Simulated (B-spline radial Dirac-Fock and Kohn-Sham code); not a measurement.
**Run log: Pu²⁺**

ΔSCF core binding energies without Breit or QED terms, calculated with a B-spline atomic structure program.

Input (task.json):

```json
{"items": [{"Z": 94, "q": 2, "cfg": [[1, 0, 2], [2, 0, 2], [2, 1, 6], [3, 0, 2], [3, 1, 6], [3, 2, 10], [4, 0, 2], [4, 1, 6], [4, 2, 10], [4, 3, 14], [5, 0, 2], [5, 1, 6], [5, 2, 10], [5, 3, 6], [6, 0, 2], [6, 1, 6]], "A": 244, "rrms": 5.8948, "do": "settings", "holes": ["K", "L3", "M5"],
  "settings": [{"rel": "dirac", "method": "hf", "nuc": "fermi", "radius_factor": 1.0, "rmax": 45.0, "h": 0.3, "order": 6, "points": 10, "c_factor": 1.0, "maxit": 60, "damp": 0.5, "ndamp": 3, "tol": 1e-08}]}]}
```

Command: `python xray2_run.py task.json out`

Ground-state iterations:

```
iter   energy (Ha)        error
   1   -29640.92200255  3.88e+00
   2   -29650.35649399  5.31e-01
   3   -29654.82363325  1.71e-01
   4   -29655.23051547  5.44e-02
   5   -29655.27195971  2.02e-02
   6   -29655.27997215  8.31e-03
   7   -29655.28116230  1.97e-03
   8   -29655.28129914  8.22e-04
   9   -29655.28131068  7.61e-05
  10   -29655.28131079  1.35e-05
  11   -29655.28131079  4.40e-07
```

The ground state converged in 11 iterations, with total energy -29655.28131 Ha, virial ratio 1.80880 and highest orbital energy -20.18 eV. ΔSCF binding energies: K (1s) 122592.5 eV, L3 (2p3/2) 18135.8 eV, M5 (3d5/2) 3802.2 eV.
